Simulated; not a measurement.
Results of a calculation; reference values are marked as such.
All-electron atom: Np XXVI in [Xe] 4f14.

Code: a radial shooting solver on a logarithmic mesh with Libxc functionals. Model: Dirac Kohn-Sham, LB94 model potential, spin-unpolarised, spherical densities, finite nucleus; Fermi nuclear charge, rms radius 5.7436 fm.

Energy parts (hartree):
kinetic: 35340.2117
electron-nucleus: -72536.2608
Hartree: 9040.1723
(The LB94 potential has no energy functional, so no total or exchange-correlation energy is given.)

Orbitals (lengths in bohr, moments of r in powers of bohr; <r^-3> diverges for s and p1/2):
1s1/2: occ. 2; eigenvalue (hartree) -4400.499; <r> 0.01343; <r^4> 1.843e-07; <1/r> 125.0; small-component weight 1.31e-01
2s1/2: occ. 2; eigenvalue (hartree) -845.4571; <r> 0.05552; <r^4> 0.00002481; <1/r> 31.70; small-component weight 3.09e-02
2p1/2: occ. 2; eigenvalue (hartree) -817.9310; <r> 0.04482; <r^4> 0.00001408; <1/r> 31.73; small-component weight 3.11e-02
2p3/2: occ. 4; eigenvalue (hartree) -668.4059; <r> 0.05520; <r^-3> 36970; <r^4> 0.00002711; <1/r> 23.12; small-component weight 2.62e-02
3s1/2: occ. 2; eigenvalue (hartree) -231.7899; <r> 0.1445; <r^4> 0.0008786; <1/r> 11.53; small-component weight 1.06e-02
3p1/2: occ. 2; eigenvalue (hartree) -218.9417; <r> 0.1355; <r^4> 0.0007407; <1/r> 11.46; small-component weight 1.06e-02
3p3/2: occ. 4; eigenvalue (hartree) -184.3581; <r> 0.1541; <r^-3> 9225; <r^4> 0.001191; <1/r> 9.183; small-component weight 9.17e-03
3d3/2: occ. 4; eigenvalue (hartree) -163.6046; <r> 0.1327; <r^-3> 1648; <r^4> 0.0007500; <1/r> 9.092; small-component weight 9.07e-03
3d5/2: occ. 6; eigenvalue (hartree) -156.6077; <r> 0.1382; <r^-3> 1259; <r^4> 0.0008589; <1/r> 8.637; small-component weight 8.71e-03
4s1/2: occ. 2; eigenvalue (hartree) -76.20373; <r> 0.3133; <r^4> 0.01757; <1/r> 4.953; small-component weight 3.89e-03
4p1/2: occ. 2; eigenvalue (hartree) -70.34162; <r> 0.3109; <r^4> 0.01771; <1/r> 4.858; small-component weight 3.81e-03
4p3/2: occ. 4; eigenvalue (hartree) -61.22136; <r> 0.3470; <r^-3> 2460; <r^4> 0.02700; <1/r> 4.072; small-component weight 3.24e-03
4d3/2: occ. 4; eigenvalue (hartree) -51.74802; <r> 0.3420; <r^-3> 417.0; <r^4> 0.02764; <1/r> 3.908; small-component weight 3.05e-03
4d5/2: occ. 6; eigenvalue (hartree) -50.05647; <r> 0.3526; <r^-3> 309.9; <r^4> 0.03097; <1/r> 3.749; small-component weight 2.92e-03
4f5/2: occ. 6; eigenvalue (hartree) -37.62362; <r> 0.3370; <r^-3> 78.63; <r^4> 0.03008; <1/r> 3.512; small-component weight 2.61e-03
4f7/2: occ. 8; eigenvalue (hartree) -37.16651; <r> 0.3420; <r^-3> 73.53; <r^4> 0.03170; <1/r> 3.453; small-component weight 2.55e-03
5s1/2: occ. 2; eigenvalue (hartree) -33.30367; <r> 0.6189; <r^4> 0.2490; <1/r> 2.354; small-component weight 1.45e-03
5p1/2: occ. 2; eigenvalue (hartree) -30.86114; <r> 0.6339; <r^4> 0.2784; <1/r> 2.270; small-component weight 1.38e-03
5p3/2: occ. 4; eigenvalue (hartree) -28.20123; <r> 0.6925; <r^-3> 734.8; <r^4> 0.3917; <1/r> 1.995; small-component weight 1.21e-03
5d3/2: occ. 0; eigenvalue (hartree) -24.37947; <r> 0.7286; <r^-3> 117.8; <r^4> 0.4950; <1/r> 1.856; small-component weight 1.09e-03
5d5/2: occ. 0; eigenvalue (hartree) -23.90276; <r> 0.7446; <r^-3> 88.38; <r^4> 0.5376; <1/r> 1.804; small-component weight 1.05e-03
6s1/2: occ. 0; eigenvalue (hartree) -18.99453; <r> 1.054; <r^4> 2.017; <1/r> 1.360; small-component weight 7.23e-04

The highest occupied level is 5p3/2 at -767.39 eV. The electron density at the nucleus is 6.763e+06 e/bohr^3.

Run time: the run behind this took 0.31 s of wall time on one thread (processor not recorded).
